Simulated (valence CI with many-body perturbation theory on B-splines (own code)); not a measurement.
Which ion has this spectrum?

A relativistic CI+MBPT calculation for an atom or ion with 42 electrons gives these levels (cm⁻¹):

```tsv
J	Parity	E	g
4	even	0	1.23
2	even	29393	1.25
0	even	103775	
3	even	329013	1.33
4	even	334124	1.19
1	even	348146	1.25
5	even	367684	1.13
6	even	370448	1.10
2	even	392647	1.00
3	even	399578	1.07
0	even	429918	
1	even	451231	1.25
4	even	455074	1.05
2	even	456529	1.12
```

The energies are calculated, and their last digits are not significant.

Which is it?
A. At43+
B. Ra46+
C. Th48+
D. Pa49+

B. Ra46+, ground level (4d3/2^4 4d5/2^2) J=4.

Time and hardware: the run behind this took 20 min on one thread of Intel Xeon at 2.3 GHz. The host was shared with other jobs.
